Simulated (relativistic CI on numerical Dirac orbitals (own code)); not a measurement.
**Electric-dipole lines of Am³⁺**

Calculated at this level of theory: Dirac-Coulomb-Breit CI, KLI orbitals optimised for each configuration, model QED (radiative potential, 1s self-energy scaled to tabulated hydrogen-like ionisation energies), valence Slater integrals scaled by 0.85, P86 correlation estimate, and configurations built on the next ion tied to the tabulated ionisation energy (semi-empirical) (own radial code, finite nucleus).

CI space (outside the closed core [Rn]): 5f⁶, 5f⁵6d, 5f⁵7s, 5f⁵7p, 5f⁵7d, 5f⁵8s, 5f⁵6f, 5f⁴7s². Levels of other configurations are missing.

| λ vac (nm) | Lower | Upper | A (s⁻¹) | log gf | S velocity/length |
| --- | --- | --- | --- | --- | --- |
| 138.54 | 5f⁶ ⁷F1 [2] | 5f⁵6d ⁷F°2 [285] | 2.51e+08 | -0.44 | 0.67 |
| 140.31 | 5f⁶ ⁷F0 [1] | 5f⁵6d ⁷F°1 [253] | 2.40e+08 | -0.67 | 0.70 |
| 142.21 | 5f⁶ ⁷F2 [3] | 5f⁵6d ³P°1 [292] | 1.30e+08 | -0.93 | 0.70 |
| 143.29 | 5f⁶ ⁷F2 [3] | 5f⁵6d ⁷F°2 [285] | 1.18e+08 | -0.74 | 0.70 |
| 144.43 | 5f⁶ ⁷F1 [2] | 5f⁵6d ⁷F°0 [255] | 7.12e+08 | -0.65 | 0.69 |
| 144.99 | 5f⁶ ⁷F1 [2] | 5f⁵6d ⁷F°1 [253] | 2.02e+08 | -0.72 | 0.73 |
| 145.30 | 5f⁶ ⁷F2 [3] | 5f⁵6d ⁵G°2 [274] | 6.99e+07 | -0.96 | 0.68 |
| 146.79 | 5f⁶ ⁷F2 [3] | 5f⁵6d ⁷D°1 [267] | 2.09e+08 | -0.69 | 0.71 |
| 147.44 | 5f⁶ ⁷F0 [1] | 5f⁵6d ⁷G°1 [225] | 1.02e+08 | -1.00 | 0.66 |
| 147.92 | 5f⁶ ⁷F3 [4] | 5f⁵6d ⁷F°2 [285] | 2.80e+08 | -0.34 | 0.70 |
| 149.00 | 5f⁶ ⁷F4 [5] | 5f⁵6d ⁷G°5 [299] | 8.27e+07 | -0.52 | 0.75 |
| 150.11 | 5f⁶ ⁷F1 [2] | 5f⁵6d ⁷F°2 [231] | 7.18e+07 | -0.92 | 0.77 |
| 151.59 | 5f⁶ ⁷F3 [4] | 5f⁵6d ⁷G°4 [269] | 1.23e+08 | -0.42 | 0.78 |
| 151.89 | 5f⁶ ⁷F4 [5] | 5f⁵6d ⁷G°5 [287] | 9.17e+07 | -0.46 | 0.82 |
| 153.00 | 5f⁶ ⁷F1 [2] | 5f⁵6d ⁷G°2 [223] | 1.01e+08 | -0.75 | 0.74 |
| 154.24 | 5f⁶ ⁷F2 [3] | 5f⁵6d ⁷G°3 [236] | 1.25e+08 | -0.51 | 0.83 |
| 156.20 | 5f⁶ ⁷F4 [5] | 5f⁵6d ⁷G°4 [269] | 6.65e+07 | -0.66 | 0.81 |
| 158.43 | 5f⁶ ⁷F6 [7] | 5f⁵6d ⁷G°7 [290] | 1.15e+08 | -0.19 | 0.95 |
| 158.82 | 5f⁶ ⁷F2 [3] | 5f⁵6d ⁷G°2 [223] | 5.83e+07 | -0.96 | 0.83 |
| 159.73 | 5f⁶ ⁷F5 [6] | 5f⁵6d ⁷G°6 [273] | 6.41e+07 | -0.50 | 0.98 |

Terms are leading LS components. Brackets give the number of a level in order of energy, since labels repeat. The list gives strong lines, with weight on those to low levels, without configurations that were not tied to measured data, among the lowest 300 of 8608 levels, so that lines to higher ones, which can be the strongest, are missing, and without lines across small gaps between configurations, and without 9 lines that miss the measured interval by over 3.5 %, start from a term whose rates miss tabulated ones by over 60 %, have gauges far apart or, lacking measured levels, span too small a gap for the errors found; lines with a level outside our table were not tested and can miss by more. Levels whose partners in the same complex of configurations lie outside the list can be far off, and so can their lines. Rates are taken at the computed energies, electric ones in the length gauge. A velocity-to-length ratio far from 1 marks an uncertain rate.

Configurations that consist of the next ion and one excited electron were tied to the tabulated ionisation energy; Rydberg ones are usually within 1,000 to 3,000 cm⁻¹ and the lowest ones within about 6,000 (9,000 in d shells), while levels on excited terms of the next ion carry the error of that term, and the other configurations can be misplaced by 10,000 cm⁻¹ or more. Rates follow the energies as ν³ (E1, M1) or ν⁵ (E2), so rates, branching and lifetimes can be off by large factors. The fine structure of a lone outer electron comes out too small, for d and f at times inverted, and misplaced configurations move strength between like terms.

LS names give the leading component of a level, which can be under half, so a name can repeat, a term be missing and a line seem to break the LS rules.

Run time: the calculation behind this took 22 s on one thread (processor not recorded).
